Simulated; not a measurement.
Minus the highest occupied eigenvalue as an estimate of the ionisation energy, Zn to Zn19+. The LB94 potential has the -1/r tail that LDA and GGA lack but no energy functional. All-electron calculation, non-relativistic Kohn-Sham, LB94 model potential, spin-polarised, spherical densities, point nucleus; open shells are filled with parallel spins first. Program: a radial shooting solver on a logarithmic mesh with Libxc functionals.

species  configuration     HOMO  -e(HOMO) (eV)  <r> (bohr)  IE, NIST (eV)       kind
Zn       [Ar] 3d10 4s2       4s         10.348        2.52          9.394       exp.
Zn+      [Ar] 3d10 4s1    4s up         19.624        2.31         17.964       exp.
Zn2+         [Ar] 3d10       3d         40.987       0.864         39.723       exp.
Zn3+          [Ar] 3d9  3d down         61.641       0.812          59.57       exp.
Zn4+          [Ar] 3d8  3d down         84.682       0.770             83  semi-emp.
Zn5+          [Ar] 3d7  3d down         109.85       0.734            108  semi-emp.
Zn6+          [Ar] 3d6  3d down         136.95       0.703            134  semi-emp.
Zn7+          [Ar] 3d5    3d up         171.87       0.669            174  semi-emp.
Zn8+          [Ar] 3d4    3d up         203.36       0.645            203  semi-emp.
Zn9+          [Ar] 3d3    3d up         236.54       0.623            238     theory
Zn10+         [Ar] 3d2    3d up         271.34       0.603          274.4  semi-emp.
Zn11+         [Ar] 3d1    3d up         307.68       0.584            311  semi-emp.
Zn12+             [Ar]       3p         414.77       0.610            418  semi-emp.
Zn13+     [Ne] 3s2 3p5  3p down         451.15       0.600          453.4  semi-emp.
Zn14+     [Ne] 3s2 3p4  3p down         488.33       0.589            491  semi-emp.
Zn15+     [Ne] 3s2 3p3    3p up         532.10       0.581            540  semi-emp.
Zn16+     [Ne] 3s2 3p2    3p up         571.27       0.571            578  semi-emp.
Zn17+     [Ne] 3s2 3p1    3p up         611.17       0.562            613  semi-emp.
Zn18+         [Ne] 3s2       3s         691.95       0.568            698  semi-emp.
Zn19+         [Ne] 3s1    3s up         734.16       0.561         737.37  semi-emp.

Reference values: NIST Atomic Spectra Database (exp. = measured, semi-emp. = semi-empirical, theory = theoretical value adopted there). Open shells are spherical and high-spin; term and fine-structure splittings are not resolved. For the highly charged ions the gap to NIST does not measure LB94 alone. Relativity, which these runs lack, binds the s electron of Zn19+ more strongly by about 4.8 eV (Dirac minus Schroedinger energy of a one-electron ion with the same level; inner penetration adds to it), while NIST minus -e(HOMO) is 3.202 eV. Steps in the NIST column where removal passes from j = l + 1/2 to j = l - 1/2 have no counterpart in these runs.

Timing: 20 timed runs behind this needed 0.07 to 3.5 s of wall time each (median 0.11 s), on one thread (processor not recorded).
